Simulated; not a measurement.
Values are calculated unless marked as measured or tabulated.
Species: No2+. Configuration: [Rn] 5f14. Code: a radial shooting solver on a logarithmic mesh with Libxc functionals. Model: Dirac Kohn-Sham, PBE, spin-unpolarised, spherical densities, finite nucleus; Fermi nuclear charge, rms radius 5.9 fm (estimated from 0.836 A^(1/3) + 0.57 fm).

Radial electron density D(r) = 4 pi r^2 rho(r):

r (bohr),D(r) (e/bohr)
0.001185,49.85
0.001379,58.85
0.001593,68.43
0.001855,79.62
0.002142,91.13
0.002493,104.0
0.00288,116.7
0.003326,129.2
0.003872,141.8
0.004471,152.4
0.005205,161.4
0.006011,167.1
0.006943,169.5
0.008082,168.2
0.009334,163.9
0.01087,157.2
0.01255,150.7
0.01449,146.4
0.01687,146.7
0.01949,153.2
0.02268,166.1
0.0262,181.5
0.0305,195.9
0.03522,202.3
0.04068,198.7
0.04736,185.7
0.05469,171.8
0.06367,165.4
0.07353,172.6
0.08492,188.6
0.09886,201.0
0.1142,195.4
0.1329,170.4
0.1535,143.8
0.1787,132.5
0.2064,140.9
0.2383,151.7
0.2775,144.2
0.3204,116.1
0.373,81.29
0.4308,60.87
0.4975,55.29
0.5792,55.13
0.6689,51.37
0.7787,42.52
0.8994,33.15
1.039,25.32
1.209,18.84
1.396,13.70
1.626,9.022
1.877,5.469
2.186,2.832
2.524,1.327
2.915,0.5403
3.394,0.1770
3.919,0.05142
4.563,0.01133
5.269,0.002195

D(r) has 5 maxima, at r = 0.00711, 0.0361, 0.102, 0.246, 0.552 bohr, and minima at 0.0156, 0.0632, 0.179, 0.514 bohr, inside which lie 2.15, 10.72, 30.39, 64.21 electrons.

Run time: the calculation behind this took 0.19 s of wall time on one thread (processor not recorded).
